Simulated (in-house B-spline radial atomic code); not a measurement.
**Db4+: [Rn] 5f14 6d1**

Computed with a radial B-spline atomic code at the basis-set limit: Dirac-Kohn-Sham RPBE, spherical fractional occupations, Fermi nucleus of rms radius 5.95995 fm.

Screening seen three ways: the hydrogenic charge with the same mean radius, Z_r = [3n² - l(l+1)]/(2<r>), the one with the same energy, Z_e = n√(-2ε), and Slater's rules. Values are occupation-weighted means over j. An effective charge above Z reflects the relativistic contraction of the inner shells.

```tsv
shell	electrons	ε (eV)	<r> (bohr)	Z_r	Z_e	Slater
1s	2	-161120	0.01106	135.60	108.82	104.70
2s	2	-31777	0.04547	131.95	96.65	100.85
2p	6	-25807	0.04404	113.54	87.10	100.85
3s	2	-8377.4	0.1195	112.99	74.44	93.75
3p	6	-6736.1	0.1256	99.53	66.75	93.75
3d	10	-5248.3	0.1173	89.52	58.92	83.85
4s	2	-2325	0.257	93.40	52.29	77.25
4p	6	-1782.5	0.2801	82.10	45.78	77.25
4d	10	-1236.6	0.2929	71.70	38.13	65.85
4f	14	-756.68	0.2811	64.02	29.83	54.45
5s	2	-586.65	0.5163	72.63	32.83	47.35
5p	6	-407.16	0.5842	62.48	27.35	47.35
5d	10	-219.78	0.6763	51.02	20.10	33.85
6s	2	-122.63	1.109	48.67	18.01	15.35
6p	6	-78.409	1.368	38.73	14.40	15.35
5f	14	-62.568	0.8955	35.18	10.72	22.45
6d	1	-37.885	1.969	25.90	10.01	5.00
```

The least bound orbital is 6d5/2 at -37.13 eV, and it is also the most diffuse (<r> = 2.006 bohr).

Spin-orbit splittings of the orbital energies (j = l + 1/2 above j = l - 1/2 when positive): 2p 7571 eV, 3p 1803 eV, 3d 331.9 eV, 4p 500.1 eV, 4d 85.91 eV, 4f 24.53 eV, 5p 135 eV, 5d 19.67 eV, 6p 23.39 eV, 5f 3.357 eV, 6d 1.882 eV.

For the 1s electron the small component carries 17.5 % of the norm, the zero-frequency Breit interaction raises the level by 823.4 eV, self-energy by 617.1 eV, and vacuum polarisation lowers it by 191.3 eV.

The density falls to 0.001 bohr⁻³ at 3.286 bohr; Σ<r²> = 44.52 bohr² gives, by the non-relativistic formula and without the paramagnetism of open shells, a Langevin diamagnetic susceptibility of -35.26×10⁻⁶ cm³/mol.

Run time: the calculation behind this took 3.7 s of wall time on one thread (processor not recorded).
